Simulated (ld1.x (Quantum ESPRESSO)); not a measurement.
# Building the RRKJ potential for P (LDA (PZ), scalar-relativistic).

```json
{"Element": "phosphorus (P)", "Generator": "ld1.x (Quantum ESPRESSO) 7.5", "Type": "norm-conserving RRKJ (Kleinman–Bylander form)", "Functional": "LDA (PZ)", "Relativity": "scalar-relativistic", "Frozen core": "[He]", "Valence charge": "13", "Reference configuration": "2s2 2p6 3s2 3p2 (charge +1)", "Partial waves": "2s (bound): rc 0.60 bohr; 3d channel at 0.5 Ry: rc 0.55 bohr; 2p (bound): rc 0.50 bohr", "Local potential": "the p channel", "Core correction": "Bessel-smoothed model core inside 0.45 bohr"}
```

Occupied shells without a wave of their own: 3p, 3s. They enter only through the test configuration that unscreens the potential, and ld1.x also counts them in the model core charge.

All-electron outer shells of the reference configuration (LDA (PZ), scalar-relativistic, ld1.x):

```
shell  level (eV)  outermost node (bohr)  outermost maximum (bohr)
   2s     -183.77                   0.14                      0.42
   2p     -135.16                      –                      0.35
   3s      -23.33                   0.65                      1.54
   3p      -14.31                   0.64                      1.74
```

Problem. Is a potential produced?

Solution. No. ld1.x (Quantum ESPRESSO) 7.5 stopped with "compute_chi: chi too large beyond r_c": the function χ = (ε − T − V_loc)φ does not vanish beyond the cutoff radius.

Cost: the calculation behind this lasted 0.07 s of wall time on one thread (processor not recorded).
